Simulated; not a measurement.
Effect of the nuclear size on neutral actinium, [Rn] 6d1 7s2. All-electron calculation, Dirac Kohn-Sham, relativistic LDA (MacDonald-Vosko exchange, VWN5 correlation), spin-unpolarised, spherical densities, finite nucleus; open shells are shared between the two j in proportion to 2j + 1; Fermi nuclear charge, rms radius 5.6697 fm. Program: a radial shooting solver on a logarithmic mesh with Libxc functionals. The rms radius is varied about that value; shifts are against it.

rms radius (fm),total energy shift (eV),density at nucleus (e/bohr^3),1s1/2 shift (meV),2s1/2 shift (meV),6s1/2 shift (meV),6p1/2 shift (meV),7s1/2 shift (meV),6d5/2 shift (meV),7p1/2 (empty) shift (meV)
4.9326,-63.8,5.123e+06,-24800,-4040,-10.2,1.16,-0.794,0.878,0.397
5.1481,-45.6,5.01e+06,-17700,-2890,-7.28,0.830,-0.567,0.628,0.284
5.6697,0,4.763e+06,0.000,0.000,0.000,0.000,0.000,0.000,0.000
6.2367,51.9,4.531e+06,20200,3290,8.29,-0.943,0.645,-0.714,-0.323
6.8944,115,4.299e+06,44700,7280,18.4,-2.09,1.43,-1.58,-0.715

Slopes of the eigenvalues against <r^2> in GHz/fm^2, as finite differences over the two radii next to the reference (eigenvalue slopes, not the field-shift constants of lines): 1s1/2 739000, 2s1/2 120000, 6s1/2 304, 6p1/2 -34.6, 7s1/2 23.6, 6d5/2 -26.2, 7p1/2 (empty) -11.8.

Time and hardware: 5 timed runs behind this took 0.18 s of wall time each, on one thread of Arm Neoverse V2. The hosts were shared with other jobs.
